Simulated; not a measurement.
Kinetic energies: the exact non-interacting value of the Kohn-Sham orbitals and orbital-free approximations, in hartree. Species: Te22+ [Ar] 3d10 4s2; No+ [Rn] 5f14 7s1; Rf11+ [Rn] 5f7; Am [Rn] 5f7 7s2; Sn2+ [Kr] 4d10 5s2. Method: non-relativistic Kohn-Sham, exchange-only LDA, spin-polarised, spherical densities, point nucleus; computed with a radial shooting solver on a logarithmic mesh with Libxc functionals. Every spin shell is full or empty, so the densities are truly spherical. Functionals are evaluated on that one density, not self-consistently.

| functional | Te22+ | No+ | Rf11+ | Am | Sn2+ |
|---|---|---|---|---|---|
| exact | 6391.17 | 32772.1 | 34280.2 | 27679.9 | 6014.47 |
| Thomas-Fermi | 6050.7 | 31377 | 32826 | 26475 | 5696.2 |
| von Weizsacker | 2729.1 | 10681 | 11122 | 9242.7 | 2497.8 |
| TF + vW | 8779.8 | 42058 | 43948 | 35717 | 8194.0 |
| TF + vW/9 | 6354.0 | 32564 | 34062 | 27502 | 5973.7 |
| TF + vW/5 | 6596.6 | 33513 | 35051 | 28323 | 6195.8 |
| LC94 | 6401.1 | 32784 | 34292 | 27691 | 6018.6 |
| revAPBEK | 6416.8 | 32829 | 34338 | 27730 | 6032.5 |
| Pearson | 6334.3 | 32522 | 34019 | 27465 | 5959.2 |
| LKT | 7668.0 | 37530 | 39232 | 31809 | 7167.3 |
| PG1 | 7399.3 | 36472 | 38130 | 30893 | 6920.0 |
| DePristo-Kress | 6390.7 | 32707 | 34211 | 27627 | 6008.8 |
| Ernzerhof | 6373.8 | 32624 | 34125 | 27554 | 5990.4 |

Cost: 5 timed runs behind this took 0.11 to 0.26 s of wall time each (median 0.23 s), on one thread (processor not recorded).
